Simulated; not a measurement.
`C=C(F)[SiH2]S` → `F/C(S)=C\[SiH3]`  (isomerisation)

Program: an electronic-structure code. Geometries: PBE0-D4/def2-TZVP. ΔE: electronic, gas phase. CCSD(T)/CBS is the MP2 limit (def2-TZVPP, def2-QZVPP) plus CCSD(T) − MP2 in def2-TZVPP, frozen cores. Functionals use def2-TZVPP. HSE06 is defined as in plane-wave codes. One conformer a species, not always the lowest.

| level | ΔE (kJ/mol) | difference from CCSD(T)/CBS |
| --- | --- | --- |
| B97M-V | 82.6 | -7.6 |
| ωB97M-V | 87.1 | -3.1 |
| B2PLYP | 85.4 | -4.8 |
| PBE | 80.1 | -10.1 |
| BLYP | 81.7 | -8.5 |
| r2SCAN | 82.4 | -7.8 |
| PBE0 | 84.1 | -6.1 |
| HSE06 | 83.9 | -6.3 |
| HF/def2-SVP | 89.7 | -0.5 |
| HF/def2-TZVPP | 94.2 | 4.0 |
| MP2/def2-TZVPP | 85.1 | -5.1 |
| CCSD(T)/def2-TZVPP | 86.5 | -3.7 |
| HF/def2-QZVPP | 94.4 | 4.2 |
| SCS-MP2/def2-QZVPP | 87.6 | -2.6 |
| MP2/CBS(def2) | 88.9 | -1.3 |
| CCSD/CBS(def2) | 92.5 | 2.3 |
| CCSD(T)/CBS | 90.2 | 0 |

Task: What do rigid-rotor, harmonic-oscillator terms from PBE0-D4/def2-TZVP frequencies (298.15 K, 1 bar) make of the CCSD(T)/CBS value? (An estimate is asked.)

Result: The calculation gave: ΔZPE = -6.3 kJ/mol, ΔH = +84.0 kJ/mol, ΔS = 3 J/(mol·K), ΔG = +83.0 kJ/mol. Modes under 50 cm⁻¹ make the entropy rough.

Largest T1 diagnostic among the species: 0.013.

From r2SCAN to r2SCAN0 (25 % exact exchange), in def2-TZVPP and without D4, ΔE moves by +3.2 kJ/mol. In def2-TZVPP, CCSD(T) changes the Hartree–Fock value by −7.7 kJ/mol (the triples alone add −2.2 kJ/mol) and MP2 changes it by −9.1 kJ/mol.

CCSD(T)/CBS has its own doubt, a few kJ/mol and more with outer-core shells, so smaller differences from it don't rank the levels.

Wall times of runs on species here (10 atoms): PBE0-D4/def2-TZVPP single point (2 runs), 1.1 to 3.4 s each; CCSD(T)/def2-SVP single point (2 runs), 1.6 to 4.9 s each; wB97M-V/def2-TZVPP single point (2 runs), 3.6 to 12 s each; MP2/def2-QZVPP single point (2 runs), 7 to 25 s each; CCSD(T)/def2-TZVPP single point (2 runs), 35 s to 2.3 min each; PBE0-D4/def2-TZVP vibrational analysis (2 runs), 54 s to 2.9 min each. They ran on 4 threads of AMD EPYC 9R45 (where recorded). Some hosts were shared with other jobs. The program was a development build.
